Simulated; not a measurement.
Values are calculated unless marked as measured or tabulated.
Exchange energies: the exact (Fock) value of the Kohn-Sham orbitals and density-functional approximations, in hartree. Species: Se+ [Ar] 3d10 4s2 4p3; In2+ [Kr] 4d10 5s1. Level of theory: non-relativistic Kohn-Sham, LDA (Slater exchange, Perdew-Wang correlation), spin-polarised, spherical densities, point nucleus (a radial shooting solver on a logarithmic mesh with Libxc functionals). Every spin shell is full or empty, so the densities are truly spherical. Functionals are evaluated on that one density, not self-consistently.

functional       Se+      In2+
exact       -85.1421  -153.276
LDA          -80.396   -145.78
PBE          -84.868   -152.63
PW86         -85.278   -153.00
OPTX         -85.927   -155.16
AM05         -80.797   -146.31
SOGGA        -83.013   -149.77
APBE         -85.597   -153.76
TPSS         -85.146   -152.86
revTPSS      -84.538   -151.89
SCAN         -85.405   -153.55
r2SCAN       -85.179   -153.14
TASK         -83.081   -149.86

Cost: of two timed runs behind this, the shorter took 0.26 s of wall time and the longer 0.3 s, on one thread (processor not recorded).
